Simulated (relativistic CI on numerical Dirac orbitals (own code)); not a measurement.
Radial Dirac CI calculation of Ds+.

Command:

```sh
python run_levels.py task.json out
```

Input:

```
atom Ds  Z=110  charge=1  electrons=109
nucleus A=282  rms_radius_fm=6.0522
hamiltonian dirac-coulomb  breit=on  qed=on  c_scale=1
orbitals kli  potential=per-configuration
slater_scale 1
correlation none
mixing on
grid step=0.0125 r_max=161.8
scf mixing=0.4 start=green max_iterations=20 tolerance=2e-08 node_fill=0.05
configurations
  [Rn] 5f14 6d7 7s2
  [Rn] 5f14 6d8 7s
  [Rn] 5f14 6d9
  [Rn] 5f14 6d7 7s 7p
  [Rn] 5f14 6d8 7p
end
```

Output:

```
SCF 1: [Rn] 5f14 6d7 7s2
 iter      energy (Ha)   residual   last orbital (Ha)
    1    -44987.124114   3.01e+00     -1.32235
    2    -45030.101072   1.35e+00     -0.79328
    3    -45034.818739   5.76e-01     -0.76771
    4    -45035.847598   1.77e-01     -0.80825
    5    -45035.921196   2.80e-02     -0.81118
    6    -45035.928228   2.88e-03     -0.81168
    7    -45035.929122   6.75e-04     -0.81331
    8    -45035.929183   4.37e-04     -0.81339
    9    -45035.929149   5.24e-05     -0.81330
   10    -45035.929141   3.15e-06     -0.81331
   11    -45035.929142   4.27e-07     -0.81331
   12    -45035.929142   1.60e-08     -0.81331
SCF 2: [Rn] 5f14 6d8 7s
 iter      energy (Ha)   residual   last orbital (Ha)
    1    -44986.129061   3.01e+00     -1.32235
    2    -45030.094016   1.35e+00     -0.77980
    3    -45034.803517   5.72e-01     -0.73770
    4    -45035.875055   1.02e-01     -0.77656
    5    -45035.894809   2.81e-02     -0.76765
    6    -45035.902469   3.24e-03     -0.76765
    7    -45035.903568   6.13e-04     -0.76931
    8    -45035.903604   3.41e-04     -0.76928
    9    -45035.903593   4.12e-05     -0.76918
   10    -45035.903589   1.02e-06     -0.76918
   11    -45035.903589   4.32e-07     -0.76918
   12    -45035.903589   2.14e-08     -0.76918
   13    -45035.903589   4.86e-09     -0.76918
SCF 3: [Rn] 5f14 6d9
 iter      energy (Ha)   residual   last orbital (Ha)
    1    -44985.049130   3.02e+00     -1.79414
    2    -45030.029600   1.35e+00     -0.75302
    3    -45034.752096   5.64e-01     -0.62000
      ... 22 steps not shown
SCF 5: [Rn] 5f14 6d8 7p
 iter      energy (Ha)   residual   last orbital (Ha)
    1    -44986.216475   3.01e+00     -0.60533
    2    -45029.777218   1.35e+00     -0.38550
    3    -45034.513813   5.64e-01     -0.35743
    4    -45035.567686   1.02e-01     -0.36316
    5    -45035.578120   3.29e-02     -0.35771
    6    -45035.583315   1.22e-02     -0.35386
    7    -45035.586436   3.61e-03     -0.35516
    8    -45035.586110   9.80e-04     -0.35476
    9    -45035.585974   1.63e-05     -0.35464
   10    -45035.585981   7.34e-06     -0.35465
   11    -45035.585980   8.19e-07     -0.35464
   12    -45035.585980   1.48e-08     -0.35464
orbital energies (Ha): 5f5/2 -2.7548  5f7/2 -2.5610  6s -4.9230  6p1/2 -3.6245  6p3/2 -2.2786  6d3/2 -0.8470  6d5/2 -0.7476  7s -0.8133
configuration averages (Ha): Dirac-Coulomb, Breit, QED
  6d7 7s2                     -45035.929142   74.129053   53.210247
  6d8 7s                      -45035.903589   74.127716   53.207942
  6d9                         -45035.833379   74.126458   53.205785
  6d7 7s 7p                   -45035.627808   74.128691   53.208540
  6d8 7p                      -45035.585980   74.127309   53.206201
levels: no., configuration, term, J, E (cm-1), weight
   1 6d7 7s2                4F   9/2              0.0  0.73
   2 6d7 7s2                2P   3/2           3733.6  0.44
   3 6d7 7s2                2D   5/2           7693.1  0.40
   4 6d8 7s                 4F   9/2          11151.8  0.94
   5 6d7 7s2                4F   7/2          14697.4  0.87
   6 6d8 7s                 4F   7/2          19235.8  0.70
   7 6d7 7s2                4F   3/2          19405.6  0.28
   8 6d7 7s2                2P   1/2          20500.6  0.55
   9 6d8 7s                 4P   5/2          21491.8  0.31
  10 6d7 7s2                2G   9/2          21830.0  0.44
  11 6d7 7s2                4P   5/2          23437.7  0.57
  12 6d7 7s2                4F   3/2          26004.2  0.29
  13 6d7 7s2                2G   7/2          27594.9  0.49
  14 6d7 7s 7p              6D*  9/2          28506.7  0.44
lowest total energy -44908.734534 Ha
end: converged
```

Against the reference input this run has: iteration limit 20. The reference run ends at -44908.734534 Ha with Breit and QED terms. The change (iteration limit 20) leaves the energy and the levels as they were.

With so few configurations and no correlation, terms lie too far apart (by 10 to 50 % or more near neutrality), their order can be wrong, and levels of other configurations are missing. Terms and fine structure of an open d or f shell near neutrality can be off by tens of per cent either way.
